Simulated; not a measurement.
PBE against PBE0 for H8O3Si3 (SMILES O[SiH2]O[SiH2]O[SiH3]), multiplicity 1. Each level is taken at its own relaxed geometries (where no basis is named, def2-TZVP; DFT functionals carry a dispersion term only where D3 is named).

The structure compared is the lowest at PBE0 among those that both levels reach and that pass the checks made (modes over 15 cm⁻¹, clear bonding, no singlet with degenerate open orbitals and, where defined, T1 under 0.022 for singlets or 0.03 for open shells and <S²> within 0.1 of the pure value). Its geometry at PBE0:

```xyz
14

O      1.7946     1.0197     0.7836
Si     1.2120    -0.0402     1.8916
O     -0.0511    -0.8969     1.3101
Si    -1.4255    -0.8229     0.4371
O     -1.1026    -0.5487    -1.1348
Si    -0.4841     0.4553    -2.2671
H      2.2893     0.6763     0.0379
H      0.7717     0.7938     3.0296
H      2.2457    -1.0288     2.2801
H     -2.2806     0.2740     0.9548
H     -2.0940    -2.1362     0.5356
H     -1.0057     0.0416    -3.5917
H      1.0001     0.3509    -2.2766
H     -0.8698     1.8623    -1.9901
```
Charge 0, spin multiplicity 1.

At PBE another end (same bonds; that end against this one: another conformation or arrangement; C1) lies 0.2 kcal/mol lower; it is left out because the other level gives no like end that passes the checks.

```csv
quantity,PBE,PBE0,PBE − PBE0
"O[SiH2]O[SiH2]O[SiH3] (C1) above O[SiH2]O[SiH2]O[SiH3] (C1) [another conformation, H–Si–O–Si torsions 26/38/64/73/94/146° against 41/51/57/75/79/162°] (kcal/mol)",0.2,0.3,-0.1
mean O–H bond (Å),0.970,0.958,+0.012
mean O–Si bond (Å),1.651,1.633,+0.017
mean Si–H bond (Å),1.492,1.482,+0.010
highest mode (cm⁻¹),3754,3919,-165
harmonic zero-point energy (kcal/mol),51.32,53.17,-1.85
```

Energy differences are electronic, without zero-point terms. The ab initio and DFT runs are restricted. Only some starts were tried; other isomers or loose complexes may lie lower. Modes are matched by rank, not by symmetry. 

PBE0 is itself an approximate functional, so these are differences between two approximations. Differences are taken before rounding.
Bonds are judged by distance (1.2 times the sum of covalent radii, 1.32 for bridging hydrogen, 1.5 where pieces are held stiffly; atoms across a flat four-ring of two O, N, S or halogen bridges, and doubly bridged s-block atoms, are not joined).
